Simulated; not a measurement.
Consider the formal exchange of groups at the Si–C bond: `N=C[SiH](N)F` + `CO[SiH](N)F` → `N[Si@@H](F)O[Si@@H](N)F` + `CC=N`.

Isolated molecules relaxed with PBE0-D4/def2-TZVP; ΔE leaves out vibrations. CCSD(T)/CBS adds triple-zeta CCSD(T) − MP2 to the extrapolated MP2 energy (def2 sets, frozen cores). DFT in def2-TZVPP. One conformer a species, not always the lowest.

```tsv
level	ΔE (kcal/mol)
r2SCAN-D4	-52.2
RPA@PBE/def2-TZVPP	-49.4
HF/def2-TZVPP	-55.2
HF/CBS(def2)	-55.9
```

What does CCSD(T)/CBS give? (An estimate is asked.)

The program gave: -52.4 kcal/mol. The listed levels differ from it by 0.2, 3.0, -2.8, -3.5 kcal/mol.

Largest T1 diagnostic among the species: 0.012.

From r2SCAN to r2SCAN0 (25 % exact exchange), in def2-TZVPP and without D4, ΔE moves by −1.3 kcal/mol. In def2-TZVPP, CCSD(T) changes the Hartree–Fock value by +3.4 kcal/mol (the triples alone add +0.7 kcal/mol) and MP2 changes it by +1.6 kcal/mol.

CCSD(T)/CBS has its own doubt, a few kJ/mol and more with outer-core shells, so smaller differences from it don't rank the levels.

Wall times of runs on species here (8 to 13 atoms): PBE0-D4/def2-TZVPP single point (4 runs), 1.1 to 19 s each; PBE0-D4/def2-TZVP vibrational analysis (3 runs), 29 s to 2 min each. They ran on 2 to 4 threads of Arm Neoverse V2 (where recorded). Some hosts were shared, so the times are rough. The program was a development build.
